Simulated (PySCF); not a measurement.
Isomers of C9H10O, mass 134.073 u with the commonest isotopes. The calculation used PBE0-D3(BJ)/def2-SVP geometry optimisation, gas phase in PySCF. One conformer each, none proved a minimum here; rigid rotors.

Task: Order these by out-of-plane moment Σ m c² = (Ia + Ib − Ic)/2, largest first.
A. `[CH2:1]=[CH:2][CH2:3][C:4]1=[CH:5][C@@H:6]2[CH:7]=[CH:8][C@H:9]1[O:10]2` with C1–C2–C3–C4 116°, C2–C3–C4–C5 113°
B. `[CH3:1][C:2]#[C:3][C:4]1=[CH:5][C:6]([O:7][CH3:8])=[CH:9][CH2:10]1` with C5–C6–O7–C8 180°
C. `[CH3:1][O:2][C@:3]12[C@H:4]3[C@@H:5]4[C@@H:6]5[C@H:7]3[C@H:8]1[C@@H:9]5[C@H:10]24` with C1–O2–C3–C4 180°
D. `[CH2:1]=[CH:2]/[CH:3]=[C:4](\[CH3:5])[c:6]1[cH:7][cH:8][cH:9][o:10]1` with C1–C2–C3–C4 180°, C3–C4–C6–C7 180°
E. `[CH3:1][CH2:2][c:3]1[cH:4][cH:5][cH:6][cH:7][cH:8][c:9]1=[O:10]` with C1–C2–C3–C4 -99°
F. `[CH3:1][O:2][C:3]1=[CH:4][C@H:5]2[CH:6]=[CH:7][C@@H:8]1[CH:9]=[CH:10]2` with C1–O2–C3–C4 0°

Result: F (89.33 u·Å²), C (76.70 u·Å²), A (60.66 u·Å²), E (19.79 u·Å²), B (4.78 u·Å²), D (1.58 u·Å²).

Task: Order these by rotational constant B, largest first.
A. `[CH3:1][C:2]#[C:3][C:4]1=[CH:5][C:6]([O:7][CH3:8])=[CH:9][CH2:10]1` with C5–C6–O7–C8 180°
B. `[CH2:1]=[CH:2]/[CH:3]=[C:4](\[CH3:5])[c:6]1[cH:7][cH:8][cH:9][o:10]1` with C1–C2–C3–C4 180°, C3–C4–C6–C7 180°
C. `[CH3:1][O:2][C:3]1=[CH:4][C@H:5]2[CH:6]=[CH:7][C@@H:8]1[CH:9]=[CH:10]2` with C1–O2–C3–C4 0°
D. `[CH2:1]=[CH:2][CH2:3][C:4]1=[CH:5][C@@H:6]2[CH:7]=[CH:8][C@H:9]1[O:10]2` with C1–C2–C3–C4 116°, C2–C3–C4–C5 113°
E. `[CH2:1]=[CH:2][c:3]1[cH:4][cH:5][c:6]([O:7][CH3:8])[cH:9][cH:10]1` with C1–C2–C3–C4 180°, C5–C6–O7–C8 180° (4-methoxystyrene)
F. `[CH3:1][CH2:2][c:3]1[cH:4][cH:5][cH:6][cH:7][cH:8][c:9]1=[O:10]` with C1–C2–C3–C4 -99°
G. `[CH3:1][O:2][C@:3]12[C@H:4]3[C@@H:5]4[C@@H:6]5[C@H:7]3[C@H:8]1[C@@H:9]5[C@H:10]24` with C1–O2–C3–C4 180°

Result: G (1321 MHz), C (1131 MHz), F (1103 MHz), D (996.5 MHz), B (748.1 MHz), E (716.7 MHz), A (527.4 MHz).

Task: Order these by rotational constant C, largest first.
A. `[CH2:1]=[CH:2]/[CH:3]=[C:4](\[CH3:5])[c:6]1[cH:7][cH:8][cH:9][o:10]1` with C1–C2–C3–C4 180°, C3–C4–C6–C7 180°
B. `[CH3:1][C:2]#[C:3][C:4]1=[CH:5][C:6]([O:7][CH3:8])=[CH:9][CH2:10]1` with C5–C6–O7–C8 180°
C. `[CH3:1][CH2:2][c:3]1[cH:4][cH:5][cH:6][cH:7][cH:8][c:9]1=[O:10]` with C1–C2–C3–C4 -99°
D. `[CH2:1]=[CH:2][CH2:3][C:4]1=[CH:5][C@@H:6]2[CH:7]=[CH:8][C@H:9]1[O:10]2` with C1–C2–C3–C4 116°, C2–C3–C4–C5 113°
E. `[CH3:1][O:2][C:3]1=[CH:4][C@H:5]2[CH:6]=[CH:7][C@@H:8]1[CH:9]=[CH:10]2` with C1–O2–C3–C4 0°
F. `[CH3:1][O:2][C@:3]12[C@H:4]3[C@@H:5]4[C@@H:6]5[C@H:7]3[C@H:8]1[C@@H:9]5[C@H:10]24` with C1–O2–C3–C4 180°

Result: F (1291 MHz), E (1103 MHz), D (902.1 MHz), C (789.3 MHz), A (607.7 MHz), B (485.5 MHz).

```csv
SMILES,point group,Ia (u·Å²),Ib (u·Å²),Ic (u·Å²),κ,μa (D),μb (D),μc (D)
C=C/C=C(\C)c1ccco1,Cs,159.20,675.54,831.58,-0.89,0.73,0.69,0.00
C=Cc1ccc(OC)cc1,Cs,121.61,705.19,823.55,-0.94,1.14,1.14,0.01
CC#CC1=CC(OC)=CC1,–,92.22,958.30,1040.96,-0.98,0.15,0.97,0.01
CCc1cccccc1=O,C1,221.67,458.18,640.27,-0.58,2.52,2.70,0.08
CO[C@]12[C@H]3[C@@H]4C5[C@H]3[C@H]1[C@@H]5[C@@H]42,Cs,162.43,382.48,391.52,-0.97,0.02,1.12,0.00
C=CCC1=C[C@@H]2C=C[C@H]1O2,C1,174.36,507.17,560.21,-0.91,1.16,0.08,1.57
COC1=C[C@H]2C=C[C@@H]1C=C2,Cs,189.88,446.79,458.00,-0.96,0.68,0.75,0.00
```

Timing: 7 timed runs behind this (PBE0-D3(BJ)/def2-SVP geometry optimisation; inputs of 20 atoms) took 81 s to 3.1 min of wall time each (median 2.2 min), on one thread of Arm Neoverse V2 (where recorded). Some hosts were shared with other jobs.
